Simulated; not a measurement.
Q: Name a neutral molecule of Al, C and H with HOMO–LUMO gap (ωB97M-V/def2-TZVPP) between 9.85 and 10.15 eV and LUMO energy (ωB97M-V/def2-TZVPP) between 0.00 and 0.30 eV (PBE0-D4/def2-TZVP geometry).

A: `CC/C=[CH]/[AlH2]` (10.06 eV, 0.20 eV); `C=[C](C)[AlH2]` (9.97 eV, 0.11 eV); `C/C=[CH]/[AlH2]` (10.07 eV, 0.21 eV); `C#[C][AlH][CH2]C` (9.95 eV, 0.21 eV). Other molecules can fit too; these were computed, each in one conformer that needn't be the lowest.

Wall-clock times of runs on species here: PBE0-D4/def2-TZVP vibrational analysis (2 runs), 2.5 min each. They ran on 2 threads of Arm Neoverse V2. Shared hosts; development build.
